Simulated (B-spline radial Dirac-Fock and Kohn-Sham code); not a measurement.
Scattering functions of At⁷¹⁺

System: the At⁷¹⁺ ion, configuration [Ne] 3s2 3p2.

The computed values come from a radial atomic solver: Dirac-Fock orbitals of the configuration average with a finite nucleus. f₀ is the Fourier transform of the spherical electron density, S the Waller-Hartree incoherent function, and s = sin θ/λ. The electron scattering factor follows from the Mott-Bethe formula f_e = 0.023934 Å⁻¹·(Z − f₀)/s².

| s (Å⁻¹) | f₀ | S | f_e (Å) |
| --- | --- | --- | --- |
| 0 | 14.000 | 0.000 | – |
| 0.05 | 13.997 | 0.004 | 679.751 |
| 0.1 | 13.990 | 0.014 | 169.956 |
| 0.15 | 13.976 | 0.031 | 75.550 |
| 0.2 | 13.958 | 0.056 | 42.508 |
| 0.25 | 13.935 | 0.087 | 27.214 |
| 0.3 | 13.906 | 0.125 | 18.906 |
| 0.35 | 13.873 | 0.169 | 13.897 |
| 0.4 | 13.834 | 0.220 | 10.645 |
| 0.45 | 13.791 | 0.277 | 8.416 |
| 0.5 | 13.743 | 0.340 | 6.822 |
| 0.6 | 13.632 | 0.483 | 4.745 |
| 0.7 | 13.504 | 0.647 | 3.492 |
| 0.8 | 13.359 | 0.830 | 2.679 |
| 0.9 | 13.199 | 1.029 | 2.122 |
| 1 | 13.024 | 1.243 | 1.723 |
| 1.1 | 12.836 | 1.469 | 1.427 |
| 1.2 | 12.637 | 1.703 | 1.203 |
| 1.4 | 12.208 | 2.190 | 0.889 |
| 1.6 | 11.751 | 2.686 | 0.685 |
| 1.8 | 11.276 | 3.176 | 0.545 |
| 2 | 10.794 | 3.650 | 0.444 |
| 2.5 | 9.615 | 4.719 | 0.289 |
| 3 | 8.551 | 5.609 | 0.203 |
| 3.5 | 7.647 | 6.355 | 0.151 |
| 4 | 6.899 | 7.004 | 0.117 |
| 5 | 5.744 | 8.132 | 0.076 |
| 6 | 4.835 | 9.104 | 0.053 |

f₀ starts at the number of electrons, 14, and has fallen to half at s ≈ 3.93 Å⁻¹. The sum of ⟨r²⟩ over the electrons is 0.1421 bohr². For an ion f_e diverges as s goes to zero, because of the net charge.
